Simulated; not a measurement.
**Ligand exchange: BrF + C4H10 → CH3F + C3H7Br**

Species: BrF (bromine fluoride), singlet; C4H10 (butane) `CCCC`, singlet; CH3F (fluoromethane) `CF`, singlet; C3H7Br (1-bromopropane) `CCCBr`, singlet. The partners trade Br for CH3: F–Br and C–CH3 bonds give way to F–CH3 and C–Br.

Shapes, held fixed at every level: PBE0-D4/def2-TZVP. Flexible molecules stand in one conformer, not always the lowest. Programs: an electronic-structure code. Electronic energies: no zero-point or thermal term.

```json
{"level": "r2SCAN-D4/def2-TZVPP", "kind": "meta-GGA", "ΔE (kJ/mol)": "-142.6", "less CCSD(T)/def2-TZVPP": "+3.7", "core time (sum over the molecules)": "32 s"}
{"level": "B3LYP-D4/def2-TZVPP", "kind": "global hybrid", "ΔE (kJ/mol)": "-137.1", "less CCSD(T)/def2-TZVPP": "+9.2", "core time (sum over the molecules)": "31 s"}
{"level": "PBE0-D4/def2-TZVPP", "kind": "global hybrid", "ΔE (kJ/mol)": "-142.0", "less CCSD(T)/def2-TZVPP": "+4.3", "core time (sum over the molecules)": "18 s"}
{"level": "wB97M-V/def2-TZVPP", "kind": "range-separated hybrid", "ΔE (kJ/mol)": "-138.1", "less CCSD(T)/def2-TZVPP": "+8.2", "core time (sum over the molecules)": "75 s"}
{"level": "wB97X-V/def2-TZVPP", "kind": "range-separated hybrid", "ΔE (kJ/mol)": "-139.3", "less CCSD(T)/def2-TZVPP": "+7.0", "core time (sum over the molecules)": "52 s"}
{"level": "CCSD/def2-TZVPP", "kind": "coupled cluster or CI", "ΔE (kJ/mol)": "-148.7", "less CCSD(T)/def2-TZVPP": "-2.4", "core time (sum over the molecules)": "–"}
{"level": "CCSD(T)/def2-TZVPP", "kind": "coupled cluster or CI", "ΔE (kJ/mol)": "-146.3", "less CCSD(T)/def2-TZVPP": "0.0", "core time (sum over the molecules)": "11 min"}
```

The highest level, CCSD(T)/def2-TZVPP, gives ΔE = -146.3 kJ/mol; the levels span -148.7 to -137.1. The column of differences is taken from that level and isn't an error. No measured value is set beside it here. Relativity is left out for Br unless named. Correlated rows may include outer-core shells of Br, which these sets cover unevenly. Core time is wall time times threads, on shared x86 and Arm servers, and rough.

Cost: 28 timed runs behind this (inputs of 2 to 14 atoms) took 0.45 s to 3.4 min of wall time each (median 3.9 s), on 1 to 4 threads of AMD EPYC 7R13 or Arm Neoverse V2 (where recorded), plus one NVIDIA H100 GPU for one of the runs. Among them: PBE0-D4/def2-TZVPP single point (4 runs), 0.45 to 3.2 s each on 2 to 4 threads; PBE0-D4/def2-TZVP vibrational analysis (3 runs), 7 s to 3.1 min each on 2 threads. The times give a sense of scale, and aren't a controlled comparison. Some hosts and some GPUs were shared, so the times are rough. The program was a development build.
